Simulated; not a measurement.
Program: an electronic-structure code.

The input (input.yaml):

```yaml
crystal:
  periodic: [false, false, false]
  atoms:
    - { symbol: Si, position_ang: [-0.346861, 0.459126, 0.132821] }
    - { symbol: H, position_ang: [0.917635, -0.329065, -0.027264] }
    - { symbol: O, position_ang: [-0.984024, 0.709855, -1.387777] }
    - { symbol: C, position_ang: [-0.256355, 1.46877, -2.322987] }
    - { symbol: H, position_ang: [-0.068319, 1.76986, 0.773798] }
    - { symbol: H, position_ang: [-1.394718, -0.341079, 0.810528] }
    - { symbol: H, position_ang: [0.623204, -1.011221, 2.496666] }
    - { symbol: F, position_ang: [0.563611, -0.060458, 2.607045] }
    - { symbol: H, position_ang: [0.916595, -2.405716, 1.003094] }
    - { symbol: O, position_ang: [0.579715, -2.534916, 1.902014] }
    - { symbol: H, position_ang: [-0.034234, 2.479217, -1.947658] }
    - { symbol: H, position_ang: [-0.856908, 1.566658, -3.232699] }
    - { symbol: H, position_ang: [0.695603, 0.984605, -2.589706] }
    - { symbol: H, position_ang: [-0.354944, -2.755537, 1.782027] }
basis:
  gaussian: { orbitals: "6-31G*" }
hamiltonian:
  xc: pbe0
  dispersion: d4
neb:
  order_check: false
  images: 5
  f_tol: 0.03
  max_iterations: 8
  initial_path: linear
  final_atoms:
    - { symbol: Si, position_ang: [-0.346861, 0.459126, 0.132821] }
    - { symbol: H, position_ang: [0.917635, -0.329065, -0.027264] }
    - { symbol: O, position_ang: [-0.984024, 0.709855, -1.387777] }
    - { symbol: C, position_ang: [-0.256355, 1.46877, -2.322987] }
    - { symbol: H, position_ang: [-0.068319, 1.76986, 0.773798] }
    - { symbol: H, position_ang: [-1.394718, -0.341079, 0.810528] }
    - { symbol: H, position_ang: [0.623204, -1.011221, 2.496666] }
    - { symbol: F, position_ang: [0.563611, -0.060458, 2.607045] }
    - { symbol: H, position_ang: [0.916595, -2.405716, 1.003094] }
    - { symbol: O, position_ang: [0.579715, -2.534916, 1.902014] }
    - { symbol: H, position_ang: [-0.034234, 2.479217, -1.947658] }
    - { symbol: H, position_ang: [-0.856908, 1.566658, -3.232699] }
    - { symbol: H, position_ang: [0.695603, 0.984605, -2.589706] }
    - { symbol: H, position_ang: [-0.354944, -2.755537, 1.782027] }
```

Launched with:

```bash
$ dft run input.yaml --threads 2 --pin off --max-ram 3072MiB --backend cpu --events-out ev --progress --plain --runs-dir out
```

What does the program answer?

The input was rejected before any iteration.

```
Error: invalid value for `neb.final_atoms`: is identical to crystal.atoms — the two endpoints must differ for a path to exist
```

Time and hardware: the PBE0-D4/6-31G* path search behind this (14 atoms in its input) lasted 0.02 s of wall time on 2 threads of Arm Neoverse V2. The host was shared with other jobs. The program was a development build.
